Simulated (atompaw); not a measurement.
## Te (Z = 52): PAW (atompaw) pseudisation with PBE, scalar-relativistic reference atom.

The input file (atompaw 4.2.0.5):

```
Te 52
GGA-PBE scalarrelativistic loggrid 1500 logderivrange -6 5 276
5 5 4 0 0 0
5 1 2
0 0 0
c
c
c
c
v
c
c
c
v
c
v
2
1.90 1.60 1.85 1.10
y
-1.25
n
y
-0.05
n
y
-4
n
custom rrkj vanderbiltortho gaussian
3 0 vpsmatchnc
1.90
1.90
1.60
1.60
1.90
1.15
PWSCFOUT
UPFDX 0.0125d0 UPFXMIN -7.d0 UPFZMESH 52.d0
END
```

Command:

```bash
atompaw < Te.input > Te.log
```

Resulting log (summary file):

```
[... start of the log left out ...]
   Valence                  :     -509.92596508708351

 PAW parameters:
       lmax =            2
         rc =    1.9130255190976506
        irc =         1072
   rc_shape =    1.6067574612453746
    rc_vloc =    1.8636110494803002
    rc_core =    1.1041774000432660
   Vloc: VPS match (norm-conservation) with l= 3;e=   0.0000E+00
   Projector type: RRKJ pseudization + Vanderbilt ortho.
   Gaussian compensation charge shape with gausstol =   1.0000E-04

 Number of basis functions     6
 No.   n  nodes  l      Energy         Cp coeff         Occ
  1    5    4    0   -0.2404508E+01  0.1349128E+03  0.2000000E+01
  2  999    5    0   -0.1250000E+01  0.3863642E+02  0.0000000E+00
  3    5    3    1   -0.1639342E+01  0.1147549E+03  0.2000000E+01
  4  999    4    1   -0.5000000E-01  0.2234942E+02  0.0000000E+00
  5    4    1    2   -0.4482497E+01 -0.1760811E+01  0.1000000E+02
  6  999    2    2   -0.4000000E+01  0.7331649E-02  0.0000000E+00

 Eigenvalues of overlap operator (in the basis of projectors):
    1       -1.16227696E-01
    2        1.06022961E-01
    3        3.46907467E+00
    4        8.75133400E+01
    5        3.77199649E+02
    6        1.76131587E+04

The overlap operator has at least one negative eigenvalue!
It might be not positive definite...
Program is stopping.
This probably means that your projectors are too similar
or that your PAW basis is incomplete.
Advice: try to change your input parameters (f.i. : reference energies).
```

The run stopped because the overlap operator built from these waves and projectors is not positive definite.

The run took about 2 s on one core of a shared server CPU.
